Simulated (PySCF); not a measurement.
# From a computed spectrum to the compound

A species of 7 atoms with charge 0 has these harmonic modes (PBE0, small Gaussian bases with core potentials, PySCF 2.14.0):

```tsv
cm⁻¹	km/mol	symmetry
26	47.5	a2''
57	9.8	e'
57	9.8	e'
128	0.0	e''
128	0.0	e''
128	8.8	a2''
136	0.0	a2'
188	1.6	e'
188	1.6	e'
423	0.0	a1'
434	175.2	e'
434	175.2	e'
2137	729.0	e'
2137	729.0	e'
2159	0.0	a1'
```

Task: Which species is it, and in which structure?

Result: Lu(NC)3 (singlet in the valence; each metal's 4f electrons, 14 of them, lie in its core potential, out of spins and levels):
```xyz
7

Lu    0.0000    0.0000    0.0000
N     2.1431    0.0000    0.0000
C     3.3298    0.0000    0.0000
N    -1.0715    1.8560    0.0000
C    -1.6649    2.8837    0.0000
N    -1.0715   -1.8559    0.0000
C    -1.6649   -2.8837    0.0000
```
Ideal gas at 298.15 K and 1 bar: S = 428.0 J/(mol K), Cp = 123.5 J/(mol K), H − H(0 K) = 28.9 kJ/mol (rigid rotor, harmonic modes, spin degeneracy alone, that of the 4f electrons in the core included; the modes under 60 cm⁻¹ make these uncertain). An lcecp potential fixes the number of 4f electrons, so in runs with it no electron can move into or out of that shell.
 This is one of several that fit.

Cost: the PySCF run behind this (7 atoms in its input) took 39 s of wall time on 2 threads of Arm Neoverse V2. The host was shared with other jobs, which can slow a run.
